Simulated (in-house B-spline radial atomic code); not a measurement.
Configurations of Md⁺, with energies counted from [Rn] (5f5/2)6 (5f7/2)7 7s1. All numbers are computed (Dirac-Hartree-Fock, average of each configuration as written; Fermi nucleus of rms radius 5.89206 fm) with an all-electron radial atomic-structure program (B-spline basis), not measured. Energies include first-order Breit, QED and recoil terms.

Occupations are held fixed; configurations that lie above the ionisation limit could autoionise.

```tsv
configuration	E - E(ref) (eV)	highest orbital	its <r> (bohr)
[Rn] (5f5/2)5 (5f7/2)7 7s1 (8p3/2)1	12.952	8p3/2	9.732
[Rn] (5f5/2)6 (5f7/2)6 7s1 (7g7/2)1	13.588	7g7/2	31.7
[Rn] (5f5/2)6 (5f7/2)6 7s1 (8g9/2)1	13.848	8g9/2	42.94
[Rn] (5f5/2)5 (5f7/2)7 7s1 (10p3/2)1	15.361	10p3/2	23.86
[Xe] 4f14 5d10 (5f5/2)5 (5f7/2)8 6s2 (6p1/2)1 (6p3/2)4 7s1 (9p3/2)1	49.031	9p3/2	16.08
```

Task: Order these further configurations by energy, lowest first.
A. [Rn] (5f5/2)6 (5f7/2)7 9s1
B. [Xe] 4f14 5d10 (5f5/2)5 (5f7/2)8 6s2 (6p1/2)1 (6p3/2)4 7s2
C. [Rn] (5f5/2)5 (5f7/2)8 7s1
D. [Rn] (5f5/2)5 (5f7/2)8 11s1
E. [Xe] 4f14 (5d3/2)3 (5d5/2)6 (5f5/2)5 (5f7/2)8 6s2 6p6 7s1 (9g9/2)1

Result: C (1.9696 eV), A (8.6269 eV), D (12.248 eV), B (38.828 eV), E (172.44 eV).

Task: How far above the reference does [Xe] 4f14 5d10 (5f5/2)6 (5f7/2)7 (5g9/2)1 6s2 (6p1/2)1 (6p3/2)4 7s1 lie?

Result: 47.704 eV; its least bound orbital is 5g9/2 with <r> = 13.73 bohr.

Timing: 12 timed runs behind this took 1.4 to 7 s of wall time each (median 2.8 s), on one thread (processor not recorded).
